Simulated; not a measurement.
The zirconium ion Zr2+, configuration [Kr] 4d2.

Method: scalar-relativistic Kohn-Sham, Wu-Cohen GGA, spin-polarised, spherical densities, finite nucleus; open shells are filled with parallel spins first (spin-orbit coupling, left out, can overturn this in heavy ions); Fermi nuclear charge, rms radius 4.2694 fm; computed with a radial shooting solver on a logarithmic mesh with Libxc functionals.

Energy parts (eV):
part                       energy
total                  -97884.384
kinetic                100643.485
electron-nucleus      -235165.988
Hartree                 39713.040
exchange-correlation    -3074.920

Orbitals (lengths in bohr, moments of r in powers of bohr; r(max) is where P^2 peaks):
| orbital | occ. | eigenvalue (eV) | <1/r> | r(max) |
|---|---|---|---|---|
| 1s down | 1 | -17836.13 | 41.24 | 0.02415 |
| 1s up | 1 | -17836.12 | 41.24 | 0.02415 |
| 2s up | 1 | -2483.840 | 9.247 | 0.1370 |
| 2s down | 1 | -2483.674 | 9.247 | 0.1370 |
| 2p up | 3 | -2217.195 | 9.013 | 0.1095 |
| 2p down | 3 | -2217.072 | 9.013 | 0.1095 |
| 3s up | 1 | -418.9625 | 3.139 | 0.4083 |
| 3s down | 1 | -418.8627 | 3.138 | 0.4083 |
| 3p up | 3 | -332.0803 | 2.981 | 0.4022 |
| 3p down | 3 | -331.9713 | 2.980 | 0.4023 |
| 3d up | 5 | -189.2841 | 2.739 | 0.3472 |
| 3d down | 5 | -189.1226 | 2.740 | 0.3473 |
| 4s up | 1 | -69.4278 | 1.115 | 1.079 |
| 4s down | 1 | -68.3312 | 1.122 | 1.075 |
| 4p up | 3 | -47.4489 | 0.9765 | 1.181 |
| 4p down | 3 | -46.1549 | 0.9851 | 1.175 |
| 4d up | 2 | -17.9382 | 0.6593 | 1.572 |
| 4d down | 0 | -16.3075 | 0.6631 | 1.554 |

The highest occupied level is 4d up at -17.938 eV. Summed over all electrons, <r^2> = 30.19 bohr^2, which gives a Langevin (diamagnetic) susceptibility term of -23.9 x 10^-6 cm^3/mol.

The run behind this took 0.18 s on one thread (processor not recorded).
